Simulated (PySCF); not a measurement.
GaH5OS, neutral, multiplicity 1. Atoms are numbered in the order given.

```xyz
8

Ga     0.7024     0.5345     0.0376
H      1.0682     0.8361     1.5356
H      1.6230    -0.0530    -1.0841
O     -0.7794     1.3698    -0.6367
H     -1.1847     1.9957    -0.0233
S     -0.9224    -1.7118     0.2918
H     -1.7112    -0.7397    -0.2363
H     -0.5751    -2.1768    -0.9303
```
Charge 0, spin multiplicity 1.

Geometry: B3LYP-D3(BJ)/def2-SVP.

Level of theory: B3LYP/def2-TZVPD (PySCF).

Mulliken values depend strongly on the basis, most of all with diffuse functions as here. ESP charges are fitted to the potential on shells at 1.4 to 2.0 van der Waals radii. Atomic charges (e):

```json
[
 {"atom": "Ga1", "IAO": "0.57", "ESP fit": "0.66", "Mulliken": "0.62", "meta-Löwdin": "0.42"},
 {"atom": "H2", "IAO": "-0.16", "ESP fit": "-0.22", "Mulliken": "-0.19", "meta-Löwdin": "-0.10"},
 {"atom": "H3", "IAO": "-0.15", "ESP fit": "-0.21", "Mulliken": "-0.17", "meta-Löwdin": "-0.09"},
 {"atom": "O4", "IAO": "-0.81", "ESP fit": "-0.75", "Mulliken": "-0.58", "meta-Löwdin": "-0.76"},
 {"atom": "H5", "IAO": "0.34", "ESP fit": "0.37", "Mulliken": "0.27", "meta-Löwdin": "0.32"},
 {"atom": "S6", "IAO": "-0.06", "ESP fit": "-0.21", "Mulliken": "-0.40", "meta-Löwdin": "-0.06"},
 {"atom": "H7", "IAO": "0.14", "ESP fit": "0.18", "Mulliken": "0.26", "meta-Löwdin": "0.15"},
 {"atom": "H8", "IAO": "0.12", "ESP fit": "0.18", "Mulliken": "0.20", "meta-Löwdin": "0.12"}
]
```
